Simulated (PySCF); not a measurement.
Someone meant to run PBE0/6-31G run with PySCF on C$_{2}$H$_{6}$BF$_{3}$Si (SMILES CB(C)[Si](F)(F)F), singlet, at a GFN2-xTB geometry.

Here is a job for PySCF.
```python
from pyscf import gto, scf, dft

mol = gto.Mole()
mol.atom = '''
    Si    0.602228   -0.175541    0.060585
    F     1.242048   -0.011427    1.521124
    F     0.961560   -1.703220   -0.262306
    F     1.687137    0.586503   -0.839130
    B    -1.254089    0.363691   -0.138686
    C    -2.406654   -0.665538    0.149447
    C    -1.607046    1.831046   -0.576982
    H    -2.242451   -1.239858    1.060434
    H    -2.415496   -1.407553   -0.651938
    H    -3.402907   -0.232076    0.193958
    H    -2.638548    1.975006   -0.890100
    H    -1.442924    2.489320    0.279498
    H    -0.952924    2.214532   -1.358593
'''
mol.basis = '6-31g'
mol.charge = 0
mol.spin = 0
mol.verbose = 4
mol.build()

mf = dft.RKS(mol)
mf.xc = '0.25*HF + PBE, PBE'
mf.kernel()
```

What the program printed (banner, timings and long lists left out):

```
PySCF version 2.14.0

[INPUT] verbose = 4
[INPUT] num. atoms = 13
[INPUT] num. electrons = 64
[INPUT] charge = 0
[INPUT] spin (= nelec alpha-beta = 2S) = 0
[INPUT] symmetry False subgroup None
[INPUT] Mole.unit = angstrom
[INPUT] Symbol           X                Y                Z      unit          X                Y                Z       unit  Magmom
[...]
nuclear repulsion = 385.975889170039
number of shells = 49
number of NR pGTOs = 202
number of NR cGTOs = 79
basis = 6-31g
ecp = {}

******** <class 'pyscf.dft.rks.RKS'> ********
method = RKS
initial guess = minao
damping factor = 0
level_shift factor = 0
DIIS = <class 'pyscf.scf.diis.CDIIS'>
diis_start_cycle = 1
diis_space = 8
diis_damp = 0
SCF conv_tol = 1e-09
SCF conv_tol_grad = None
SCF max_cycles = 50
direct_scf = True
direct_scf_tol = 1e-13
XC library pyscf.dft.libxc version 7.1.2
    S. Lehtola, C. Steigemann, M. J. T. Oliveira, and M. A. L. Marques,  SoftwareX 7, 1–5 (2018)
XC functionals = 0.25*HF + PBE, PBE
    J. P. Perdew, K. Burke, and M. Ernzerhof,  Phys. Rev. Lett. 77, 3865 (1996)
    J. P. Perdew, K. Burke, and M. Ernzerhof,  Phys. Rev. Lett. 78, 1396 (1997)
    J. P. Perdew, K. Burke, and M. Ernzerhof,  Phys. Rev. Lett. 77, 3865 (1996)
    J. P. Perdew, K. Burke, and M. Ernzerhof,  Phys. Rev. Lett. 78, 1396 (1997)
radial grids:
    Treutler-Ahlrichs [JCP 102, 346 (1995); DOI:10.1063/1.469408] (M4) radial grids

becke partition: Becke, JCP 88, 2547 (1988); DOI:10.1063/1.454033
pruning grids: <function nwchem_prune>
grids dens level: 3
symmetrized grids: False
atomic radii adjust function: <function treutler_atomic_radii_adjust>
small_rho_cutoff = 0
Set gradient conv threshold to 3.16228e-05
Initial guess from minao.
tot grids = 163096
init E= -710.352521995597
[...]
cycle= 1 E= -709.560792579539  delta_E= 0.792  |g|= 1.52  |ddm|= 3.26
[...]
cycle= 2 E= -709.286149968546  delta_E= 0.275  |g|= 2.01  |ddm|= 2.87
[...]
cycle= 3 E= -709.983929219588  delta_E= -0.698  |g|= 0.117  |ddm|= 1.78
[...]
cycle= 4 E= -709.987237478964  delta_E= -0.00331  |g|= 0.0455  |ddm|= 0.165
[...]
cycle= 5 E= -709.987780784539  delta_E= -0.000543  |g|= 0.00499  |ddm|= 0.0419
[...]
cycle= 6 E= -709.987788738539  delta_E= -7.95e-06  |g|= 0.00152  |ddm|= 0.00806
[...]
cycle= 7 E= -709.987789285039  delta_E= -5.46e-07  |g|= 0.000554  |ddm|= 0.00185
[...]
cycle= 8 E= -709.987789337633  delta_E= -5.26e-08  |g|= 0.000138  |ddm|= 0.000548
[...]
cycle= 9 E= -709.987789341836  delta_E= -4.2e-09  |g|= 1.43e-05  |ddm|= 0.00016
[...]
cycle= 10 E= -709.987789341898  delta_E= -6.21e-11  |g|= 1.01e-06  |ddm|= 2.48e-05
[...]
Extra cycle  E= -709.987789341896  delta_E= 2.05e-12  |g|= 4.1e-07  |ddm|= 2.82e-06
converged SCF energy = -709.987789341896
```

Task: Diagnose this run.

Result: The exchange weights add up to more than one. The run ends without an error, but with the wrong result: -709.98779 Eh against -693.16797 Eh for the correct input (-16.82 Eh). Signs: functional in use 0.25*HF + PBE, PBE in place of pbe0. Mend: '0.25*HF + 0.75*PBE, PBE'.
```diff
 mf = dft.RKS(mol)
-mf.xc = '0.25*HF + PBE, PBE'
+mf.xc = 'pbe0'
 mf.kernel()
```
